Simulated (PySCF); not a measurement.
# ORD: `C=C1[C@@H]([SiH2]O)[C@H]1CC`, C₆H₁₂OSi

Cartesian coordinates in Å; atom numbers follow the order of the lines, from 1:
```xyz
20

C     0.610    2.737    0.088
C     0.285    1.566   -0.397
C     0.722    0.276   -0.941
Si    1.725   -0.902    0.127
O     3.030   -1.166   -0.813
C    -0.753    0.581   -0.691
C    -1.523   -0.092    0.423
C    -2.138   -1.408   -0.043
H    -0.137    3.428    0.445
H     1.636    3.063    0.140
H     1.029    0.281   -1.983
H     1.055   -2.180    0.392
H     2.120   -0.296    1.402
H     3.738   -1.736   -0.530
H    -1.360    0.755   -1.577
H    -2.318    0.579    0.762
H    -0.854   -0.270    1.266
H    -1.362   -2.083   -0.394
H    -2.675   -1.890    0.770
H    -2.835   -1.232   -0.860
```

Level of theory: PySCF 2.14.0, TDDFT BHandHLYP/def2-SVPD circular dichroism and optical rotation, one conformer, gas phase. Geometry: GFN2-xTB.

The molecule is flexible and this is one conformer; a measurement averages over conformers. States above about 8.3 eV (minus the energy of the highest occupied orbital) lie near or above the ionisation threshold and depend on the basis.

Stereocentres: C3 S, C6 S.

Task: Give the optical rotatory dispersion at 633, 589.3, 546, 436, 405, 365, 355 nm.

Result: [α] in deg dm⁻¹ (g/mL)⁻¹:
```tsv
λ (nm)	origin-invariant length gauge	modified velocity gauge	length gauge (centre of mass)	isotropic polarisability (au)
633	-2.2	-13.3	-3.9	100.1
589.3	-1.0	-14.0	-3.0	100.5
546	+1.2	-14.2	-1.2	100.9
436	+19.1	-6.8	+15.0	103.0
405	+32.6	+1.7	+27.8	104.0
365	+65.8	+25.6	+59.4	105.6
355	+78.9	+35.7	+72.1	106.2
```

Where the gauges differ in sign the basis doesn't settle the rotation.

The first excitation lies at 6.70 eV (185 nm) with R = +68.5 × 10⁻⁴⁰ esu² cm² (velocity form).

Timing: the PySCF run behind this (20 atoms in its input) took 1.7 min of wall time on one thread of Arm Neoverse V2, with a peak memory of 1.2 GiB. The host was shared with other jobs.
